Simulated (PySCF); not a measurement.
Match the calculated data to a structure.

All candidates are C5H7NO2.

* NMR, other nuclei: isotropic shieldings of nuclei other than C and H, by class: 121 (1 N), -89 (1 O), 246 (1 O) ppm [GIAO PBE0/pcSseg-1]
* Dipole: 2.50 D [PBE0/pcSseg-1]
* Rotational structure: rotational constants A, B, C: 5.327, 1.385, 1.114 GHz [GFN2-xTB]
* 13C NMR: chemical shifts (computed TMS as zero) by class: 157.1 (1 C), 135.7 (1 C), 123.6 (1 C), 72.0 (1 C), 35.8 (1 C) ppm [GIAO PBE0/pcSseg-1]
* 1H NMR: chemical shifts (computed TMS as zero) by class: 8.01 (1 H), 6.12 (1 H), 5.61 (1 H), 4.56 (2 H), 3.79 (2 H) ppm [GIAO PBE0/pcSseg-1]

Electronic properties: PySCF, gas phase, density fitting. Levels stand in brackets. Isolated species at its GFN2-xTB geometry (one conformer only). Each NMR value is the plain mean over a class of atoms that symmetry, rotation or inversion makes alike.

Task: Which candidate is it?
A. `CO[C@@]1(C#N)CCO1`
B. `C=CCNC(=O)C=O`
C. `CNc1ccc(O)o1`
D. `O=CNC1=COCC1`

Result: D. It is `O=CNC1=COCC1`. Numbering: `[O:1]=[CH:2][NH:3][C:4]1=[CH:5][O:6][CH2:7][CH2:8]1`. Its formula, C5H7NO2, gives 3 degrees of unsaturation: 1 ring and 2 π bonds in the structure found. 5 carbons fall into 5 classes; from least to most shielded: amide carbonyl carbon [C2] (157.1 ppm), vinylic carbon bearing oxygen [C5] (135.7 ppm), vinylic carbon bearing nitrogen [C4] (123.6 ppm), ring sp3 carbon bound to oxygen [C7] (72.0 ppm), allylic carbon [C8] (35.8 ppm). Hydrogen classes from least to most shielded: 1 H on an amide carbonyl carbon, C2 (8.01 ppm), 1 H on a vinylic carbon bearing oxygen, C5 (6.12 ppm), 1 H on an amide nitrogen, N3 (5.61 ppm), 2 H on an sp3 carbon bound to oxygen, C7 (4.56 ppm), 2 H on an allylic carbon, C8 (3.79 ppm). The other shieldings belong to: 121 ppm, amide nitrogen [N3]; -89 ppm, amide oxygen [O1]; 246 ppm, cyclic ether oxygen [O6]. By its constants the optimised geometry is an asymmetric top.

The others, at the same levels:
- `CNc1ccc(O)o1` fails: its computed 13C shifts are 157.7 (1 C), 153.7 (1 C), 86.2 (1 C), 85.5 (1 C), 32.6 (1 C) ppm, 1H shifts are 5.26 (1 H), 5.05 (1 H), 3.93 (1 H), 2.81 (3 H), 2.56 (1 H) ppm and rotational constant A is 6.274 GHz (against 5.327 GHz).
- `C=CCNC(=O)C=O` fails: its computed 13C shifts are 198.9 (1 C), 160.3 (1 C), 145.0 (1 C), 124.7 (1 C), 45.6 (1 C) ppm, 1H shifts are 9.44 (1 H), 6.26 (1 H), 5.95 (1 H), 5.61 (1 H), 5.49 (1 H), 4.22 (2 H) ppm and rotational constant A is 4.271 GHz (against 5.327 GHz).
- `CO[C@@]1(C#N)CCO1` fails: its computed 13C shifts are 119.4 (1 C), 99.2 (1 C), 66.2 (1 C), 53.2 (1 C), 38.3 (1 C) ppm, 1H shifts are 4.76 (1 H), 4.62 (1 H), 3.67 (3 H), 3.06 (1 H), 2.92 (1 H) ppm and rotational constant A is 2.693 GHz (against 5.327 GHz).

Each candidate is one conformer, not necessarily the lowest. The conformers computed, where there is a choice (atom-mapped SMILES and torsion angles):
- `[O:1]=[CH:2][NH:3][C:4]1=[CH:5][O:6][CH2:7][CH2:8]1`: O1–C2–N3–C4 0°, C2–N3–C4–C5 179°
- `[CH3:1][NH:2][c:3]1[cH:4][cH:5][c:6]([OH:7])[o:8]1`: C1–N2–C3–C4 24°, H–O7–C6–C5 178°
- `[CH2:1]=[CH:2][CH2:3][NH:4][C:5](=[O:6])[CH:7]=[O:8]`: C1–C2–C3–N4 129°, C2–C3–N4–C5 119°, C3–N4–C5–O6 1°, N4–C5–C7–O8 2°
- `[CH3:1][O:2][C@@:3]1([C:4]#[N:5])[CH2:6][CH2:7][O:8]1`: C1–O2–C3–C4 63°

Time and hardware: 5 timed runs behind this (inputs of 15 atoms) needed 23 s to 1.7 min of wall time each (median 39 s), on one thread of Arm Neoverse N1 or Intel Xeon Platinum 8375C (where recorded). Some hosts were shared with other jobs, which can slow a run.
